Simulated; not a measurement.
Input (CCSD(T)/STO-3G):

Input:
```yaml
crystal:
  periodic: [false, false, false]
  atoms:
    - {symbol: Ga, position_ang: [-0.00000000, -0.00000000, -0.77799776]}
    - {symbol: Cl, position_ang: [0.00000000, 0.00000000, 1.41870179]}
basis:
  gaussian:
    orbitals: STO-3G
magnetization: {spin_polarized: true, initial_magnetization: 2}
correlation: {method: ccsd_t, electrons: outside_noble_gas}
```

From its output:

```
reference -64099.19773497 eV, -2355.6020687634 hartree; 6, 4 occupied and 2, 4 virtual orbitals, 268 factors
second order -0.36886348 eV of doubles, -0.00000000 eV of singles
coupled cluster: 0.04 GiB planned
cycle   1  -0.43939671 eV  change   -7.1e-2 eV  update   4.9e-2
cycle   2  -0.50140105 eV  change   -6.2e-2 eV  update   2.0e-2
cycle   3  -0.51698406 eV  change   -1.6e-2 eV  update   8.8e-3
cycle   4  -0.51669437 eV  change    2.9e-4 eV  update   2.8e-3
cycle   5  -0.51742789 eV  change   -7.3e-4 eV  update   8.2e-4
cycle   6  -0.51733234 eV  change    9.6e-5 eV  update   3.2e-4
cycle   7  -0.51729326 eV  change    3.9e-5 eV  update   1.3e-4
cycle   8  -0.51735627 eV  change   -6.3e-5 eV  update   3.4e-5
cycle   9  -0.51733832 eV  change    1.8e-5 eV  update   1.2e-5
cycle  10  -0.51734528 eV  change   -7.0e-6 eV  update   4.6e-6
Unfinished report: …
Error: the amplitudes ended 0.301 eV above the screening CCSD of this reference, and that CCSD's amplitudes couldn't be taken over
```

The run crashed.
